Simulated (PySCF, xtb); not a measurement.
Bi(Br)2(Me) (CH3BiBr2), SMILES [CH3][Bi]([Br])[Br].

Harmonic wavenumbers (cm⁻¹) from xtb 6.7.1 with GFN2-xTB at its own minimum, in rising order: 63, 70, 118, 123, 193, 213, 526, 772, 775, 1294, 1482, 1484, 3081, 3087, 3099.

Problem. What does PBE0-D3(BJ)/def2-SVP run with PySCF give at its own minimum? (Estimate from the structure and the level; the computed values follow.)

Solution. 64, 91, 124, 124, 219, 223, 480, 744, 748, 1187, 1411, 1418, 3070, 3199, 3216. Paired by order, the mean absolute difference is 43 cm⁻¹ and the zero-point energies are 23.4 and 23.3 kcal/mol.
